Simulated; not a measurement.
Question: Ds, 110 electrons, occupied as [Rn] 5f14 6d10 (a chosen configuration; the ground configuration is not known). All-electron calculation, scalar-relativistic Kohn-Sham, BLYP, spin-polarised, spherical densities, finite nucleus; Fermi nuclear charge, rms radius 6.05 fm (estimated from 0.836 A^(1/3) + 0.57 fm). Program: a radial shooting solver on a logarithmic mesh with Libxc functionals. Some entries of the table are withheld. Estimate them.

orbital  occ.  eigenvalue (Ry)  <1/r> (bohr^-1)  r(max) (bohr)
1s          2        -13445.10            178.5       0.005536
2s          2        -2712.069            42.17        0.03555
2p          6        -2064.543            30.61        0.03264
3s          2        -722.5847              (1)            (2)
3p          6        -549.3415            11.97         0.1106
3d         10        -439.8812            10.80        0.09150
4s          2              (3)            6.607         0.2274
4p          6              (4)            5.424         0.2531
4d         10        -105.8712            4.858         0.2558
4f         14        -66.58501            4.503         0.2159
5s          2        -51.31531            3.121         0.4545
5p          6        -32.75313            2.568         0.5186
5d         10        -17.73534              (5)         0.5714
6s          2         -8.57082            1.396         0.9108
5f         14         -3.97881            1.729         0.6395
6p          6         -3.77378            1.065          1.109
6d         10         -0.35326           0.6587          1.505

Answer: 
(1) 3s <1/r> (bohr^-1): 15.10
(2) 3s r(max) (bohr): 0.1026
(3) 4s eigenvalue (Ry): -203.6401
(4) 4p eigenvalue (Ry): -147.5386
(5) 5d <1/r> (bohr^-1): 2.187

The calculation behind this took 0.35 s (wall time) on one thread of Arm Neoverse V2. The host was shared, so the time is rough.
